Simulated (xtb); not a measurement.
CH3Cl3Si, charge -2, singlet, at a GFN2-xTB geometry of the parent state (a state made from the parent by changing its charge); xtb 6.7.1 with GFN1-xTB.

Here is a job for xtb.
```
$ xtb mol.xyz --gfn 1 --chrg -2 --uhf 0 --json

# file mol.xyz
8

C     -1.88086609    -0.24439940     0.19810488
Si    -0.03103582     0.22941078     0.24173562
Cl     0.94280005    -0.93243123    -1.17927851
Cl    -0.31054700     2.07327251    -1.15476151
Cl     0.45531735    -1.18432133     2.03091734
H     -2.02275001    -1.28867211     0.46708769
H     -2.44430575     0.35993545     0.90406427
H     -2.30194304    -0.07745725    -0.79099435
```

The log (banner, timings and long lists left out):

```
   ID    Z sym.   atoms
    1    6 C      1
    2   14 Si     2
    3   17 Cl     3-5
    4    1 H      6-8

           -------------------------------------------------
          |                Calculation Setup                |
           -------------------------------------------------

           -------------------------------------------------
          |                 G F N 1 - x T B                 |
           -------------------------------------------------

          ...................................................
          :                      SETUP                      :
          :.................................................:
          :  # basis functions                  50          :
          :  # atomic orbitals                  46          :
          :  # shells                           20          :
          :  # electrons                        34          :
          :  # halogen bonds                     0          :
          :  max. iterations                   250          :
          :  Hamiltonian                  GFN1-xTB          :
          :  restarted?                      false          :
          :  GBSA solvation                  false          :
          :  PC potential                    false          :
          :  electronic temp.          300.0000000     K    :
          :  accuracy                    1.0000000          :
          :  -> integral cutoff          0.2500000E+02      :
          :  -> integral neglect         0.1000000E-07      :
          :  -> SCF convergence          0.1000000E-05 Eh   :
          :  -> wf. convergence          0.2000000E-04 e    :
          :  Broyden damping             0.4000000          :
          :  net charge                         -2          :
          :  unpaired electrons                  0          :
          ...................................................

 iter      E             dE          RMSdq      gap      omega  full diag
   1    -18.8169762 -0.188170E+02  0.660E+00    3.99       0.0  T
   2    -18.8347669 -0.177907E-01  0.398E+00    3.91       1.0  T
   3    -18.8355897 -0.822826E-03  0.757E-01    3.81       1.0  T
   4    -18.8364364 -0.846660E-03  0.128E-01    3.85       1.0  T
   5    -18.8364816 -0.452571E-04  0.754E-02    3.85       1.0  T
   6    -18.8364828 -0.112418E-05  0.938E-03    3.85       3.8  T
   7    -18.8364829 -0.148614E-06  0.589E-03    3.85       6.0  T
[...]
         :: total energy             -18.766753350333 Eh    ::
[...]
        25                          0.3157797               8.5928
        26                          0.3165438               8.6136
        27                          0.3211879               8.7400
        28                          0.3253729               8.8538
       ...                                ...                  ...
        46                          1.2579771              34.2313
      -------------------------------------------------------------
                  HL-Gap            0.1415850 Eh            3.8527 eV
             Fermi-level            0.1068361 Eh            2.9072 eV

  Mulliken/CM5 charges         n(s)   n(p)   n(d)
     1C    -0.13999 -0.25151   0.991  3.149  0.000
     2Si   -0.06049 -0.19558   1.432  1.963  0.665
     3Cl   -0.38111 -0.34139   1.910  5.464  0.007
     4Cl   -0.66401 -0.64357   1.943  5.705  0.016
     5Cl   -0.66526 -0.64493   1.943  5.706  0.016
     6H    -0.02360  0.03194   1.024  0.000  0.000
     7H    -0.04200  0.01308   1.042  0.000  0.000
     8H    -0.02354  0.03197   1.024  0.000  0.000

Wiberg/Mayer (AO) data.
largest (>0.10) Wiberg bond orders for each atom

 ---------------------------------------------------------------------------
     #   Z sym  total        # sym  WBO       # sym  WBO       # sym  WBO
 ---------------------------------------------------------------------------
     1   6 C    3.921 --     2 Si   0.990     6 H    0.969     8 H    0.969
                             7 H    0.968
     2  14 Si   3.412 --     3 Cl   1.059     1 C    0.990     4 Cl   0.626
                             5 Cl   0.624
     3  17 Cl   1.088 --     2 Si   1.059
     4  17 Cl   0.662 --     2 Si   0.626
     5  17 Cl   0.660 --     2 Si   0.624
     6   1 H    1.019 --     1 C    0.969
     7   1 H    1.041 --     1 C    0.968
     8   1 H    1.018 --     1 C    0.969
 ---------------------------------------------------------------------------

Topologies differ in total number of bonds
Writing topology from bond orders to xtbtopo.mol

 dipole moment from electron density (au)
     X       Y       Z
  -1.0153  -1.3200  -1.1172  total (Debye):    5.097

           -------------------------------------------------
          | TOTAL ENERGY              -18.766753350333 Eh   |
          | GRADIENT NORM               0.093854520768 Eh/α |
          | HOMO-LUMO GAP               3.852723437678 eV   |
           -------------------------------------------------

normal termination of xtb
```
